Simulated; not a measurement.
Consider the ligand exchange at the Al–F bond: `[F][Al]1[CH2][GeH2]1` + HI → `[I][Al]1[CH2][GeH2]1` + H–F.

Computed with an electronic-structure code on PBE0-D4/def2-TZVP structures; ΔE is electronic, products minus reactants. CCSD(T)/CBS is the MP2 limit (def2-TZVPP, def2-QZVPP) plus CCSD(T) − MP2 in def2-TZVPP, frozen cores. This one scheme is used for every species. Functionals use def2-TZVPP. B3LYP here is the variant with VWN-RPA as its local correlation; programs differ in this. HSE06 is defined as in plane-wave codes. Elements past krypton have def2 core potentials. For Ge, I outer-core shells are correlated without core-valence functions, which leaves a few kJ/mol of doubt a bond. Scalar relativity is left out up to krypton.

```
             level  ΔE (kcal/mol)  difference from CCSD(T)/CBS
         revPBE-D4            4.0                          0.4
         r2SCAN-D4            5.3                          1.7
          B3LYP-D4            6.8                          3.2
          HSE06-D4            2.5                         -1.1
           ωB97M-V            6.3                          2.7
          PBE-QIDH            2.8                         -0.8
            r2SCAN            5.6                          2.0
             B3LYP            8.1                          4.5
             HSE06            3.3                         -0.3
             BHLYP            7.4                          3.8
RPA@PBE/def2-TZVPP            6.2                          2.6
SCS-MP2/def2-TZVPP            5.0                          1.4
CCSD(T)/def2-TZVPP            5.0                          1.4
SCS-MP2/def2-QZVPP            4.4                          0.8
      HF/CBS(def2)            7.1                          3.5
    CCSD/CBS(def2)            4.3                          0.7
       CCSD(T)/CBS            3.6                            0
```

Largest T1 diagnostic among the species: 0.013.

The D4 term adds −1.4 kcal/mol with B3LYP and −0.8 kcal/mol with PBE0; it sums over pairs of atoms, weighted by their polarisabilities, and B3LYP, whose exchange is more repulsive, gets the larger term. In def2-TZVPP, CCSD(T) changes the Hartree–Fock value by −1.4 kcal/mol (the triples alone add −0.7 kcal/mol) and MP2 changes it by −3.4 kcal/mol. At CCSD(T), def2-SVP lies +4.5 kcal/mol from the extrapolated value and def2-TZVPP +1.5 kcal/mol.

CCSD(T)/CBS has its own doubt, a few kJ/mol and more with outer-core shells, so smaller differences from it don't rank the levels.

Wall times of runs on species here (2 to 8 atoms): revPBE-D4/def2-TZVPP single point (4 runs), 0.15 to 2.4 s each; PBE0-D4/def2-TZVPP single point (4 runs), 0.15 to 3.8 s each; B3LYP-D4/def2-TZVPP single point (4 runs), 0.25 to 6 s each; B97M-V/def2-TZVPP single point (4 runs), 0.45 to 11 s each; MP2/def2-QZVPP single point (2 runs), 20 to 29 s each; PBE0-D4/def2-TZVP vibrational analysis (4 runs), 1.2 s to 2.5 min each. They ran on 2 to 4 threads of Intel Xeon Platinum 8581C (where recorded). Some hosts were shared with other jobs. The program was a development build.
